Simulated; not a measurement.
`[OH][GeH2][SiH2][SiH3]` + `CO[SiH](Cl)Cl` → `[SiH3]O[SiH](Cl)Cl` + `C[SiH2][GeH2][OH]`  (redistribution)

Computed with an electronic-structure code on PBE0-D4/def2-TZVP structures; ΔE is electronic, products minus reactants. CCSD(T)/CBS is the MP2 limit (def2-TZVPP, def2-QZVPP) plus CCSD(T) − MP2 in def2-TZVPP, frozen cores. Functionals use def2-TZVPP. B3LYP here is the variant with VWN-RPA as its local correlation; programs differ in this. HSE06 is defined as in plane-wave codes. For Ge outer-core shells are correlated without core-valence functions, which leaves a few kJ/mol of doubt a bond. Scalar relativity is left out up to krypton. One conformer a species, not always the lowest.

`[OH][GeH2][SiH2][SiH3]`:

Z-matrix (Å, degrees):
```
Ge
Si 1 2.391
O 1 1.791 2 109.1
H 1 1.546 2 110.9 3 -120.4
H 1 1.536 2 113.9 3 115.1
Si 2 2.337 1 108.5 3 54.9
H 2 1.488 1 109.5 3 -65.3
H 2 1.490 1 109.9 3 175.3
H 3 0.960 1 112.6 2 -61.1
H 6 1.488 2 109.5 1 64.8
H 6 1.487 2 112.2 1 -174.0
H 6 1.489 2 109.3 1 -53.5
```

`CO[SiH](Cl)Cl`:

Cartesian coordinates in Å:
```
C 1.056 -0.359 0.852
O 0.678 0.289 -0.348
Si -0.819 0.436 -0.933
Cl -1.656 -1.401 -1.254
Cl -2.020 1.433 0.386
H 0.764 -1.412 0.836
H 2.140 -0.290 0.938
H 0.597 0.127 1.718
H -0.739 1.177 -2.196
```

`[SiH3]O[SiH](Cl)Cl`:

```xyz
9

Si    0.043   -1.594   -0.065
O     0.551   -0.029   -0.170
Si    0.165    1.522    0.004
Cl   -1.321    2.023   -1.299
Cl   -0.497    1.868    1.901
H     1.171   -2.451   -0.496
H    -1.126   -1.798   -0.954
H    -0.328   -1.901    1.338
H     1.341    2.360   -0.259
```

`C[SiH2][GeH2][OH]`:

Cartesian coordinates in Å:
```
C -0.896 -0.924 -1.400
Si -0.110 0.674 -0.819
Ge 1.132 0.312 1.190
O 0.029 -0.350 2.445
H -0.131 -1.659 -1.658
H -1.519 -0.754 -2.281
H -1.521 -1.348 -0.612
H -1.157 1.695 -0.527
H 0.793 1.239 -1.861
H 2.203 -0.784 1.054
H 1.792 1.601 1.734
H -0.615 0.299 2.735
```

```json
{"level": "LDA (SPW92)", "ΔE (kcal/mol)": "-38.0", "difference from CCSD(T)/CBS": "6.9"}
{"level": "PBE-D4", "ΔE (kcal/mol)": "-37.8", "difference from CCSD(T)/CBS": "7.1"}
{"level": "revPBE-D4", "ΔE (kcal/mol)": "-37.7", "difference from CCSD(T)/CBS": "7.2"}
{"level": "BLYP-D4", "ΔE (kcal/mol)": "-41.5", "difference from CCSD(T)/CBS": "3.4"}
{"level": "r2SCAN-D4", "ΔE (kcal/mol)": "-42.8", "difference from CCSD(T)/CBS": "2.1"}
{"level": "PBE0-D4", "ΔE (kcal/mol)": "-40.2", "difference from CCSD(T)/CBS": "4.7"}
{"level": "B3LYP-D4", "ΔE (kcal/mol)": "-43.3", "difference from CCSD(T)/CBS": "1.6"}
{"level": "r2SCANh-D4", "ΔE (kcal/mol)": "-43.2", "difference from CCSD(T)/CBS": "1.7"}
{"level": "r2SCAN0-D4", "ΔE (kcal/mol)": "-43.9", "difference from CCSD(T)/CBS": "1.0"}
{"level": "HSE06-D4", "ΔE (kcal/mol)": "-40.1", "difference from CCSD(T)/CBS": "4.8"}
{"level": "BHLYP-D4", "ΔE (kcal/mol)": "-45.9", "difference from CCSD(T)/CBS": "-1.0"}
{"level": "CAM-B3LYP-D4", "ΔE (kcal/mol)": "-44.8", "difference from CCSD(T)/CBS": "0.1"}
{"level": "ωB97X-V", "ΔE (kcal/mol)": "-42.7", "difference from CCSD(T)/CBS": "2.2"}
{"level": "ωB97M-V", "ΔE (kcal/mol)": "-44.9", "difference from CCSD(T)/CBS": "0.0"}
{"level": "B2PLYP", "ΔE (kcal/mol)": "-45.0", "difference from CCSD(T)/CBS": "-0.1"}
{"level": "PBE-QIDH", "ΔE (kcal/mol)": "-43.9", "difference from CCSD(T)/CBS": "1.0"}
{"level": "PBE", "ΔE (kcal/mol)": "-37.9", "difference from CCSD(T)/CBS": "7.0"}
{"level": "revPBE", "ΔE (kcal/mol)": "-37.8", "difference from CCSD(T)/CBS": "7.1"}
{"level": "BLYP", "ΔE (kcal/mol)": "-41.7", "difference from CCSD(T)/CBS": "3.2"}
{"level": "r2SCAN", "ΔE (kcal/mol)": "-42.8", "difference from CCSD(T)/CBS": "2.1"}
{"level": "PBE0", "ΔE (kcal/mol)": "-40.3", "difference from CCSD(T)/CBS": "4.6"}
{"level": "B3LYP", "ΔE (kcal/mol)": "-43.4", "difference from CCSD(T)/CBS": "1.5"}
{"level": "r2SCANh", "ΔE (kcal/mol)": "-43.3", "difference from CCSD(T)/CBS": "1.6"}
{"level": "r2SCAN0", "ΔE (kcal/mol)": "-43.9", "difference from CCSD(T)/CBS": "1.0"}
{"level": "BHLYP", "ΔE (kcal/mol)": "-46.1", "difference from CCSD(T)/CBS": "-1.2"}
{"level": "CAM-B3LYP", "ΔE (kcal/mol)": "-44.9", "difference from CCSD(T)/CBS": "0.0"}
{"level": "RPA@PBE/def2-TZVPP", "ΔE (kcal/mol)": "-42.7", "difference from CCSD(T)/CBS": "2.2"}
{"level": "HF/def2-SVP", "ΔE (kcal/mol)": "-42.9", "difference from CCSD(T)/CBS": "2.0"}
{"level": "MP2/def2-SVP", "ΔE (kcal/mol)": "-41.4", "difference from CCSD(T)/CBS": "3.5"}
{"level": "CCSD/def2-SVP", "ΔE (kcal/mol)": "-38.9", "difference from CCSD(T)/CBS": "6.0"}
{"level": "CCSD(T)/def2-SVP", "ΔE (kcal/mol)": "-38.2", "difference from CCSD(T)/CBS": "6.7"}
{"level": "HF/def2-TZVPP", "ΔE (kcal/mol)": "-48.1", "difference from CCSD(T)/CBS": "-3.2"}
{"level": "MP2/def2-TZVPP", "ΔE (kcal/mol)": "-47.2", "difference from CCSD(T)/CBS": "-2.3"}
{"level": "SCS-MP2/def2-TZVPP", "ΔE (kcal/mol)": "-46.9", "difference from CCSD(T)/CBS": "-2.0"}
{"level": "CCSD/def2-TZVPP", "ΔE (kcal/mol)": "-44.9", "difference from CCSD(T)/CBS": "0.0"}
{"level": "CCSD(T)/def2-TZVPP", "ΔE (kcal/mol)": "-44.1", "difference from CCSD(T)/CBS": "0.8"}
{"level": "HF/def2-QZVPP", "ΔE (kcal/mol)": "-48.7", "difference from CCSD(T)/CBS": "-3.8"}
{"level": "MP2/def2-QZVPP", "ΔE (kcal/mol)": "-47.9", "difference from CCSD(T)/CBS": "-3.0"}
{"level": "SCS-MP2/def2-QZVPP", "ΔE (kcal/mol)": "-47.6", "difference from CCSD(T)/CBS": "-2.7"}
{"level": "CCSD/CBS(def2)", "ΔE (kcal/mol)": "-45.7", "difference from CCSD(T)/CBS": "-0.8"}
{"level": "CCSD(T)/CBS", "ΔE (kcal/mol)": "-44.9", "difference from CCSD(T)/CBS": "0"}
```

Largest T1 diagnostic among the species: 0.013.

From r2SCAN to r2SCAN0 (25 % exact exchange), in def2-TZVPP and without D4, ΔE moves by −1.1 kcal/mol. In def2-TZVPP, CCSD(T) changes the Hartree–Fock value by +4.1 kcal/mol (the triples alone add +0.8 kcal/mol) and MP2 changes it by +0.9 kcal/mol. Leaving LDA and LC-ωPBE aside and taking each functional with its dispersion term where it has one, the values spread over 8.1 kcal/mol, from BHLYP-D4 to revPBE-D4.

CCSD(T)/CBS has its own doubt, a few kJ/mol and more with outer-core shells, so smaller differences from it don't rank the levels.

Wall-clock times of runs on species here (9 to 12 atoms): revPBE-D4/def2-TZVPP single point (4 runs), 1.6 to 6.5 s each; PBE0-D4/def2-TZVPP single point (4 runs), 2.7 to 11 s each; B3LYP-D4/def2-TZVPP single point (4 runs), 4 to 14 s each; r2SCAN0-D4/def2-TZVPP single point (4 runs), 4 to 12 s each; wB97M-V/def2-TZVPP single point (4 runs), 8 to 29 s each; PBE0-D4/def2-TZVP vibrational analysis (4 runs), 99 s to 5.6 min each. They ran on 4 threads of various Arm Neoverse and Intel Xeon processors (where recorded). Some hosts were shared, and the program was a development build.
